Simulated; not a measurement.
Values are calculated unless marked as measured or tabulated.
Isoelectronic series with 12 electrons, all held in the configuration [Ne] 3s2, which need not be the ground one along the series. Level of theory: Dirac Kohn-Sham, PBE, spin-unpolarised, spherical densities, finite nucleus; Fermi nuclear charge, rms radius of each element as measured or else 0.836 A^(1/3) + 0.57 fm (a radial shooting solver on a logarithmic mesh with Libxc functionals). Total energies (hartree) and mean radii <r> (bohr):

ion,E (hartree),3s1/2,2p3/2,2p1/2,2s1/2
Mg,-200.27986,3.150,0.6902,0.6879,0.6971
Ca8+,-658.16393,0.9989,0.3243,0.3219,0.3609
Ni16+,-1393.52268,0.6168,0.2127,0.2097,0.2415
Kr24+,-2413.39167,0.4458,0.1582,0.1544,0.1803
Ru32+,-3728.29479,0.3476,0.1257,0.1212,0.1428
Te40+,-5352.65157,0.2834,0.1042,0.09890,0.1174
Nd48+,-7305.7177,0.2378,0.08880,0.08269,0.09883
Os64+,-12308.2163,0.1765,0.06821,0.06035,0.07321
Po72+,-15437.2486,0.1547,0.06096,0.05214,0.06382
U80+,-19062.1111,0.1363,0.05500,0.04513,0.05585
Fm88+,-23273.1648,0.1206,0.05000,0.03899,0.04891
Hs96+,-28199.6397,0.1068,0.04574,0.03345,0.04273
Lv104+,-34037.4465,0.09430,0.04206,0.02831,0.03711

Estimate the row of Er56+.

Answer. E (hartree) -9612.9134; 3s1/2 0.2035; 2p3/2 0.07723; 2p1/2 0.07027; 2s1/2 0.08459.

Cost: 14 timed runs behind this took 0.05 to 0.08 s of wall time each (median 0.06 s), on one thread (processor not recorded).
